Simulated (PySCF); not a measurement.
Al(Cl)(OH)2(OH2) (AlClH4O3), SMILES O.[OH][Al]([Cl])[OH] (of its parts, which are bonded in the computed structure), neutral, multiplicity 1. Atoms are numbered in the order given.

```xyz
9

Al    -0.1921    -0.2306     0.0000
Cl     1.8872     0.2123     0.0000
O     -0.9046    -0.7306     1.4885
H     -0.4693    -1.2547     2.1644
O     -0.9046    -0.7306    -1.4885
H     -0.4693    -1.2547    -2.1644
O     -1.3054     1.3852     0.0000
H     -1.8651     1.2526     0.7871
H     -1.8651     1.2526    -0.7871
```
Charge 0, spin multiplicity 1.

Geometry optimised at B3LYP-D3(BJ)/def2-SVP. The structure was generated by enumeration; whether it is a known compound was not checked. Other conformers were not sampled.

Calculation: PBE/def2-TZVP (PySCF).

Atomic charges (e):

```csv
atom,Mulliken,Löwdin
Al1,0.49,___
Cl2,-0.30,0.25
O3,-0.56,-0.14
H4,0.31,___
O5,-0.56,-0.14
H6,0.31,___
O7,-0.42,0.07
H8,0.37,___
H9,0.37,___
```

**Question.** Complete the blanks. (The exact figures need the calculation; the answer reports its results.)

**Answer.** 
- Al1, Löwdin: -0.82
- H4, Löwdin: 0.17
- H6, Löwdin: 0.17
- H8, Löwdin: 0.22
- H9, Löwdin: 0.22
